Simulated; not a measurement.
Species: Sb8+. Configuration: [Kr] 4d7. Method: Dirac Kohn-Sham, LDA (Slater exchange, Perdew-Wang correlation), spin-unpolarised, spherical densities, finite nucleus; open shells fill j = l - 1/2 first; Fermi nuclear charge, rms radius 4.6802 fm; computed with a radial shooting solver on a logarithmic mesh with Libxc functionals.

Unscreened Slater integrals over Kohn-Sham orbitals (hartree). Large and small components are both included. Empty in this configuration: 5s1/2.

\begin{tabular}{lr}
integral & value \\ \hline
F0(4d5/2,4d5/2) & 0.96570 \\
F2(4d5/2,4d5/2) & 0.49431 \\
F4(4d5/2,4d5/2) & 0.33044 \\
F0(4d5/2,4d3/2) & 0.97014 \\
F2(4d5/2,4d3/2) & 0.49635 \\
G2(4d5/2,4d3/2) & 0.49589 \\
G4(4d5/2,4d3/2) & 0.33150 \\
F0(4d5/2,4p3/2) & 1.0176 \\
F2(4d5/2,4p3/2) & 0.52255 \\
G1(4d5/2,4p3/2) & 0.66498 \\
G3(4d5/2,4p3/2) & 0.41465 \\
F0(4d5/2,4p1/2) & 1.0311 \\
G3(4d5/2,4p1/2) & 0.41486 \\
F0(4d5/2,5s1/2) & 0.64879 \\
G2(4d5/2,5s1/2) & 0.090454 \\
F0(4d3/2,4d3/2) & 0.97466 \\
F2(4d3/2,4d3/2) & 0.49851 \\
F0(4d3/2,4p3/2) & 1.0228 \\
F2(4d3/2,4p3/2) & 0.52581 \\
G1(4d3/2,4p3/2) & 0.66910 \\
G3(4d3/2,4p3/2) & 0.41746 \\
F0(4d3/2,4p1/2) & 1.0366 \\
G1(4d3/2,4p1/2) & 0.67310 \\
F0(4d3/2,5s1/2) & 0.64994 \\
G2(4d3/2,5s1/2) & 0.088482 \\
F0(4p3/2,4p3/2) & 1.0799 \\
F2(4p3/2,4p3/2) & 0.56821 \\
F0(4p3/2,4p1/2) & 1.0963 \\
G2(4p3/2,4p1/2) & 0.57422 \\
F0(4p3/2,5s1/2) & 0.66216 \\
G1(4p3/2,5s1/2) & 0.060694 \\
F0(4p1/2,4p1/2) & 1.1138 \\
F0(4p1/2,5s1/2) & 0.66559 \\
G1(4p1/2,5s1/2) & 0.058999 \\
F0(5s1/2,5s1/2) & 0.54460 \\
\end{tabular}

The run behind this took 0.1 s on one thread (processor not recorded).
